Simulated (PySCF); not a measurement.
Molecule: `[PH3+][SiH2]Br`, [BrH$_{5}$PSi]+.

Geometry (Å), atoms numbered from 1 in this order:
```xyz
8

P     1.091    0.040    0.130
Si   -1.219   -0.206   -0.035
Br   -1.735    1.529   -1.243
H     1.783   -0.943    0.874
H     1.700    0.048   -1.144
H     1.441    1.276    0.718
H    -1.671   -0.143    1.374
H    -1.370   -1.511   -0.720
```

Total charge +1.

Geometry PBE0-D3(BJ)/def2-SVP throughout; GIAO in PySCF, gas phase, one conformer, non-relativistic; equivalent atoms averaged; functional PBE0.

Q: How do the shifts δ (against H3PO4, TMS, HBr at the same level) depend on the basis set? (ppm; last column core-seconds on shared hosts with different chips, so compare them loosely)

A: 
```tsv
basis set	functions	P1	Si2	Br3	H7/H8	H4/H5/H6	core-s
STO-3G	41	-171.2	-4.8	-207.4	4.36	3.89	3.3
pcSseg-0	61	-306.1	-18.3	-222.7	6.48	4.70	3.7
6-31G	63	-202.6	22.3	-195.3	6.00	4.52	7
6-31G*	78	-118.1	15.8	-168.7	6.25	5.16	8.6
cc-pVDZ	88	-139.2	-5.1	-91.6	6.14	5.19	8.2
def2-SVP	93	-150.0	-8.3	-102.6	6.17	5.21	8.4
pcSseg-1	114	-161.0	-14.7	-105.0	6.13	5.36	11
aug-cc-pVDZ	135	-158.8	-20.3	-70.9	6.38	5.45	11
def2-TZVP	152	-153.7	-23.6	-75.7	6.37	5.54	15
cc-pVTZ	181	-154.9	-21.0	-75.7	6.21	5.38	16
pcSseg-2	219	-155.0	-23.2	-75.4	6.13	5.35	19
```

Q: Which nucleus moves most, in ppm?

A: P1 (phosphorus bonded to Si, 3 H): from -306.1 ppm with pcSseg-0 to -118.1 ppm with 6-31G*. The smallest spread is 1.65 ppm, at H4/H5/H6.

Q: Taking the largest basis, pcSseg-2 (219 functions), as the yardstick, rank the others by their worst heavy-atom deviation.

A: def2-TZVP 1.3 ppm (152 functions), cc-pVTZ 2.2 ppm (181 functions), aug-cc-pVDZ 4.5 ppm (135 functions), cc-pVDZ 18.1 ppm (88 functions), def2-SVP 27.2 ppm (93 functions), pcSseg-1 29.5 ppm (114 functions), 6-31G* 93.2 ppm (78 functions), 6-31G 119.9 ppm (63 functions), STO-3G 132.0 ppm (41 functions), pcSseg-0 151.1 ppm (61 functions).

Relativistic effects, spin–orbit coupling among them, are left out; they matter for Br and for the light atoms bonded to it.

A small basis that lands close on one nucleus may do so by chance; judge by the trend and by all nuclei.
